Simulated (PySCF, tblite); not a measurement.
Isomers of [C6H16OP]+ (charge +1), one GFN2-xTB conformer each. Single-point energies are computed at PBE0/pcSseg-1 (PySCF, gas phase, no added dispersion term), electronic only.

Question: Rank them by PBE0/pcSseg-1 energy, lowest first (kcal/mol).
A. `[CH3:1][CH2:2][P+:3]([CH3:4])([CH3:5])[CH2:6][O:7][CH3:8]` (charge +1) with C1–C2–P3–C4 62°, C2–P3–C6–O7 -59°, P3–C6–O7–C8 -179°
B. `[CH3:1][C:2]([CH3:3])([CH3:4])[CH2:5][PH2+:6][CH2:7][OH:8]` (charge +1) with C2–C5–P6–C7 -166°, C5–P6–C7–O8 -177°, P6–C7–O8–H -179°
C. `[CH3:1][CH2:2][CH2:3][PH2+:4][CH2:5][CH2:6][CH2:7][OH:8]` (charge +1) with C1–C2–C3–P4 -58°, C2–C3–P4–C5 -148°, C3–P4–C5–C6 -50°, P4–C5–C6–C7 -55°, C5–C6–C7–O8 48°
D. `[CH3:1][CH2:2][CH2:3][P+:4]([CH3:5])([CH3:6])[CH2:7][OH:8]` (charge +1) with C1–C2–C3–P4 -179°, C2–C3–P4–C5 67°, C3–P4–C7–O8 180°, P4–C7–O8–H 180°

Answer: D (0.0), A (7.3), C (18.5), B (29.6).

As drawn, the highest has a quaternary carbon, which the lowest lacks. GFN2-xTB itself gives, in the same order: 1.4, 3.0, 0.0, 12.7. GFN2-xTB puts CCC[PH2+]CCCO lowest instead; measured from each level's own lowest isomer, the values differ by up to 18.5 kcal/mol (CCC[PH2+]CCCO: 0.0 against 18.5).

Q: Which frontier levels and rotational constants go with these structures?

A: 
```json
{"SMILES": "CCC[P+](C)(C)CO", "HOMO (eV, PBE0/pcSseg-1)": "-12.67", "LUMO (eV)": "-3.27", "A, B, C (MHz)": "3065, 837.2, 825.7"}
{"SMILES": "CC[P+](C)(C)COC", "HOMO (eV, PBE0/pcSseg-1)": "-11.83", "LUMO (eV)": "-3.27", "A, B, C (MHz)": "2319, 1045, 929.0"}
{"SMILES": "CCC[PH2+]CCCO", "HOMO (eV, PBE0/pcSseg-1)": "-12.67", "LUMO (eV)": "-3.42", "A, B, C (MHz)": "3185, 923.5, 849.3"}
{"SMILES": "CC(C)(C)C[PH2+]CO", "HOMO (eV, PBE0/pcSseg-1)": "-12.96", "LUMO (eV)": "-4.33", "A, B, C (MHz)": "3771, 739.7, 726.8"}
```

Q: What happens when harmonic zero-point energies from GFN2-xTB frequencies are added?

A: 
```tsv
SMILES	ZPE (kcal/mol)	electronic (kcal/mol)	with ZPE (kcal/mol)
CCC[P+](C)(C)CO	130.0	0.0	0.0
CC[P+](C)(C)COC	129.5	7.3	6.8
CCC[PH2+]CCCO	131.2	18.5	19.7
CC(C)(C)C[PH2+]CO	129.7	29.6	29.3
```

The zero-point energies span 1.7 kcal/mol. The order is unchanged.

Wall time of the runs with 24 atoms in the input: PBE0/pcSseg-1 NMR shielding in PySCF (4 runs), 41 s to 2.3 min each. They ran on one thread of various Arm Neoverse and Intel Xeon processors. The times give a sense of scale. The hosts were shared with other jobs.
